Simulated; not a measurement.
# Nudged elastic band run: FGaH5NO

The input (input.yaml):

```yaml
crystal:
  periodic: [false, false, false]
  atoms:
    - { symbol: Ga, position_ang: [-0.04231, 0.173419, -0.092752] }
    - { symbol: O, position_ang: [0.094435, -0.105919, 1.772787] }
    - { symbol: H, position_ang: [-0.665144, -0.517321, 2.204353] }
    - { symbol: "N", position_ang: [1.549783, -0.178369, -0.889271] }
    - { symbol: H, position_ang: [2.407126, -0.173677, -0.345539] }
    - { symbol: H, position_ang: [1.730659, 0.055255, -1.860238] }
    - { symbol: H, position_ang: [-1.456786, 0.194629, -0.732562] }
    - { symbol: F, position_ang: [0.094223, 2.093588, 1.009724] }
    - { symbol: H, position_ang: [0.100112, 1.331395, 1.683798] }
basis:
  gaussian: { orbitals: def2-SVP }
hamiltonian:
  xc: b3lyp
  dispersion: d4
neb:
  order_check: false
  images: 7
  f_tol: 0.03
  max_iterations: 54
  final_atoms:
    - { symbol: Ga, position_ang: [-0.01328084, 0.43331801, -0.22180468] }
    - { symbol: O, position_ang: [0.10614945, 0.0328434, 1.95048952] }
    - { symbol: H, position_ang: [-0.73547569, -0.27783724, 2.31537461] }
    - { symbol: "N", position_ang: [1.57560475, 0.04763045, -1.01499415] }
    - { symbol: H, position_ang: [1.76685221, -0.82739937, -1.48895835] }
    - { symbol: H, position_ang: [2.43071712, 0.53845457, -0.77682527] }
    - { symbol: H, position_ang: [-1.40466576, -0.1835463, -0.55567892] }
    - { symbol: F, position_ang: [-0.00627714, 2.10132354, 0.48578691] }
    - { symbol: H, position_ang: [0.0924739, 1.00821294, 2.05691033] }
  initial_path:
    images:
      - { positions_ang: [[-0.04231, 0.173419, -0.092752], [0.094435, -0.105919, 1.772787], [-0.665144, -0.517321, 2.204353], [1.549783, -0.178369, -0.889271], [2.407126, -0.173677, -0.345539], [1.730659, 0.055255, -1.860238], [-1.456786, 0.194629, -0.732562], [0.094223, 2.093588, 1.009724], [0.100112, 1.331395, 1.683798]] }
      - { positions_ang: [[-0.03183558, 0.12769485, -0.06686148], [0.07780619, -0.07324651, 1.86717736], [-0.71731641, -0.45328062, 2.27927459], [1.57682743, -0.13542277, -0.91105446], [2.33820011, -0.36106322, -0.5641182], [1.82180534, 0.26935178, -1.71396698], [-1.43513974, 0.13673242, -0.73836662], [0.08974722, 2.04447615, 0.90979549], [0.09200344, 1.31775793, 1.6884203]] }
      - { positions_ang: [[-0.02136116, 0.08197069, -0.04097095], [0.06117737, -0.04057402, 1.96156772], [-0.76948882, -0.38924024, 2.35419617], [1.60387187, -0.09247655, -0.93283793], [2.26927422, -0.54844945, -0.78269739], [1.91295168, 0.48344856, -1.56769596], [-1.41349349, 0.07883585, -0.74417123], [0.08527145, 1.9953643, 0.80986698], [0.08389488, 1.30412085, 1.69304259]] }
      - { positions_ang: [[-0.01088675, 0.03624654, -0.01508043], [0.04454856, -0.00790153, 2.05595808], [-0.82166122, -0.32519986, 2.42911776], [1.6309163, -0.04953032, -0.95462139], [2.20034833, -0.73583567, -1.00127659], [2.00409801, 0.69754534, -1.42142494], [-1.39184723, 0.02093927, -0.74997585], [0.08079567, 1.94625245, 0.70993846], [0.07578632, 1.29048378, 1.69766489]] }
      - { positions_ang: [[-0.00041233, -0.00947761, 0.0108101], [0.02791974, 0.02477096, 2.15034844], [-0.87383363, -0.26115948, 2.50403935], [1.65796074, -0.00658409, -0.97640485], [2.13142245, -0.9232219, -1.21985579], [2.09524435, 0.91164212, -1.27515392], [-1.37020097, -0.0369573, -0.75578047], [0.0763199, 1.89714061, 0.61000995], [0.06767776, 1.27684671, 1.70228719]] }
      - { positions_ang: [[-0.00362946, 0.10122129, -0.0473436], [0.04747717, 0.02678907, 2.10038371], [-0.83924415, -0.26532892, 2.45687316], [1.63737174, 0.00696954, -0.98605218], [2.04027989, -0.89926627, -1.28713143], [2.17911254, 0.81834523, -1.15057176], [-1.37881717, -0.07360455, -0.70575508], [0.05567064, 1.94818634, 0.57895419], [0.0738768, 1.20968827, 1.79094297]] }
      - { positions_ang: [[-0.00684659, 0.2119202, -0.10549729], [0.0670346, 0.02880718, 2.05041898], [-0.80465466, -0.26949836, 2.40970698], [1.61678274, 0.02052318, -0.9956995], [1.94913733, -0.87531063, -1.35440707], [2.26298073, 0.72504834, -1.0259896], [-1.38743337, -0.1102518, -0.6557297], [0.03502138, 1.99923207, 0.54789843], [0.08007583, 1.14252982, 1.87959876]] }
      - { positions_ang: [[-0.01006371, 0.32261911, -0.16365098], [0.08659203, 0.03082529, 2.00045425], [-0.77006518, -0.2736678, 2.3625408], [1.59619375, 0.03407681, -1.00534683], [1.85799477, -0.851355, -1.42168271], [2.34684893, 0.63175145, -0.90140743], [-1.39604957, -0.14689905, -0.60570431], [0.01437212, 2.05027781, 0.51684267], [0.08627487, 1.07537138, 1.96825455]] }
      - { positions_ang: [[-0.01328084, 0.43331801, -0.22180468], [0.10614945, 0.0328434, 1.95048952], [-0.73547569, -0.27783724, 2.31537461], [1.57560475, 0.04763045, -1.01499415], [1.76685221, -0.82739937, -1.48895835], [2.43071712, 0.53845457, -0.77682527], [-1.40466576, -0.1835463, -0.55567892], [-0.00627714, 2.10132354, 0.48578691], [0.0924739, 1.00821294, 2.05691033]] }
```

Launched with:

```bash
$ dft run input.yaml --threads 2 --pin off --max-ram 3072MiB --backend cpu --events-out ev --progress --plain --runs-dir out
```

Output, in part (warnings, iteration lines, the closing report on the highest movable image, with atoms numbered from 0):

```
NEB end point (image 0): max|allowed force component| = 2.268e-2 eV/Å (the criterion of neb.relax_end_points is 1.000e-2)
NEB end point (image 8): max|allowed force component| = 2.716e-2 eV/Å (the criterion of neb.relax_end_points is 1.000e-2)
NEB iter   1: max|band force component| = 1.535e1 eV/Å  barrier→ = 2.0882 eV  barrier← = 2.5714 eV  Δτ_max = 0.2000 Å  (241 SCF iters)
NEB iter   2: max|band force component| = 1.658e0 eV/Å  barrier→ = 0.2521 eV  barrier← = 0.7353 eV  Δτ_max = 0.2000 Å  (206 SCF iters)
NEB iter   3: max|band force component| = 7.866e-1 eV/Å  barrier→ = 0.1316 eV  barrier← = 0.6148 eV  Δτ_max = 0.1036 Å  (204 SCF iters)
NEB iter   4: max|band force component| = 7.239e-1 eV/Å  barrier→ = 0.0921 eV  barrier← = 0.5753 eV  Δτ_max = 0.2000 Å  (197 SCF iters)
NEB iter   5: max|band force component| = 2.983e0 eV/Å  barrier→ = 0.0726 eV  barrier← = 0.5558 eV  Δτ_max = 0.1004 Å  (205 SCF iters)
NEB iter   6: max|band force component| = 6.901e-1 eV/Å  barrier→ = 0.0467 eV  barrier← = 0.5299 eV  Δτ_max = 0.2000 Å  (197 SCF iters)
NEB iter   7: max|band force component| = 5.165e0 eV/Å  barrier→ = 0.0255 eV  barrier← = 0.5087 eV  Δτ_max = 0.1043 Å  (208 SCF iters)
NEB iter   8: max|band force component| = 1.105e0 eV/Å  barrier→ = 0.0248 eV  barrier← = 0.5080 eV  Δτ_max = 0.1956 Å  (200 SCF iters)
NEB iter   9: max|band force component| = 1.054e0 eV/Å  barrier→ = 0.0000 eV  barrier← = 0.4832 eV  Δτ_max = 0.1928 Å  (205 SCF iters)
NEB iter  10: max|band force component| = 1.218e0 eV/Å  barrier→ = 0.0000 eV  barrier← = 0.4832 eV  Δτ_max = 0.0987 Å  (205 SCF iters)
NEB iter  11: max|band force component| = 1.616e0 eV/Å  barrier→ = 0.0000 eV  barrier← = 0.4832 eV  Δτ_max = 0.0475 Å  (195 SCF iters)
NEB iter  12: max|band force component| = 6.409e-1 eV/Å  barrier→ = -0.2520 eV  barrier← = 0.2312 eV  CI = image 1  Δτ_max = 0.0997 Å  (196 SCF iters)
NEB iter  13: max|band force component| = 5.352e-1 eV/Å  barrier→ = -0.1234 eV  barrier← = 0.3598 eV  CI = image 1  Δτ_max = 0.1601 Å  (202 SCF iters)
NEB iter  14: max|band force component| = 1.083e0 eV/Å  barrier→ = 0.0539 eV  barrier← = 0.5371 eV  CI = image 1  Δτ_max = 0.0771 Å  (198 SCF iters)
NEB iter  15: max|band force component| = 5.006e-1 eV/Å  barrier→ = 0.0071 eV  barrier← = 0.4903 eV  CI = image 1  Δτ_max = 0.0195 Å  (189 SCF iters)
NEB iter  16: max|band force component| = 8.790e-2 eV/Å  barrier→ = -0.0011 eV  barrier← = 0.4821 eV  CI = image 1  Δτ_max = 0.0197 Å  (172 SCF iters)
NEB iter  17: max|band force component| = 7.746e-2 eV/Å  barrier→ = -0.0007 eV  barrier← = 0.4825 eV  CI = image 1  Δτ_max = 0.0092 Å  (179 SCF iters)
NEB iter  18: max|band force component| = 3.303e-2 eV/Å  barrier→ = -0.0010 eV  barrier← = 0.4822 eV  CI = image 1  Δτ_max = 0.0077 Å  (160 SCF iters)
NEB iter  19: max|band force component| = 2.505e-2 eV/Å  barrier→ = -0.0012 eV  barrier← = 0.4820 eV  CI = image 1  Δτ_max = 0.0000 Å  (342 SCF iters)
Total energy: -58705.02376978 eV, -2157.3698318452 hartree
Atom 0 at    -0.037928     0.203581    -0.103784 Å, force     0.004065     0.004399     0.006659 eV/Å
Atom 1 at     0.093008    -0.104190     1.777743 Å, force    -0.003070     0.027702    -0.007380 eV/Å
Atom 2 at    -0.673997    -0.496649     2.214208 Å, force     0.002278    -0.004785     0.001648 eV/Å
Atom 3 at     1.553956    -0.182267    -0.892166 Å, force     0.001554     0.012428     0.006974 eV/Å
Atom 4 at     2.408150    -0.123412    -0.344895 Å, force    -0.007036    -0.005157    -0.011385 eV/Å
Atom 5 at     1.731031     0.063412    -1.861186 Å, force     0.001416    -0.005539     0.009022 eV/Å
Atom 6 at    -1.459593     0.196398    -0.726342 Å, force    -0.000701     0.000080    -0.004062 eV/Å
Atom 7 at     0.100995     2.053873     0.997849 Å, force    -0.003068    -0.000662    -0.011305 eV/Å
Atom 8 at     0.096477     1.262253     1.688872 Å, force     0.004563    -0.028466     0.009829 eV/Å
Dipole moment:    -0.084453    -0.175929     0.004694 e Å
```

It converged. The highest image is an end point: on this band no image between the ends rises above it. A vibrational analysis next to that end finds imaginary modes (155i cm⁻¹), so it isn't a minimum. Between wells the path still climbs a hump at image 5, 0.04 eV above the well before it.

Final band (atoms are numbered from 1 in the order of the input):

```
image  path coordinate (Å)  energy (eV)  O2–H9 (Å)
    0                 0.00        0.000       1.44
    1                 0.10       -0.001       1.37
    2                 0.57       -0.327       1.03
    3                 1.04       -0.384       0.98
    4                 1.51       -0.344       0.98
    5                 1.98       -0.344       0.98
    6                 2.45       -0.395       0.98
    7                 2.92       -0.458       0.98
    8                 3.39       -0.483       0.98
```

The run took 6.2 min on 2 threads of Intel(R) Xeon(R) Platinum 8259CL CPU @ 2.50GHz (Skylake/Cascade Lake) (shared host), peak memory 0.24 GiB.
